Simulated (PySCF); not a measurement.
The PySCF input:
```python
from pyscf import gto, scf, dft

mol = gto.M(
    atom='''
C     0.020962   -0.291180   -1.196607
C     0.004407    0.004021    0.017111
H     0.107673   -0.539854   -2.209945
O    -0.032486    0.282851    1.160865
''',
    basis='def2-svp',
    charge=0,
    spin=1,
    verbose=4,
)

mf = dft.UKS(mol)
mf.xc = 'b97m_v'
mf.kernel()
mf.analyze()
```

### Question
What does this run give for the HOMO energy, <S^2>, number of basis functions, dipole moment?

### Answer

The HOMO energy comes out as -6.24 eV. The <S^2> is 0.758 and the number of basis functions is 47. The dipole moment comes out as 1.90 D.

These values belong to the state on which the SCF converged, which isn't shown to be the lowest.
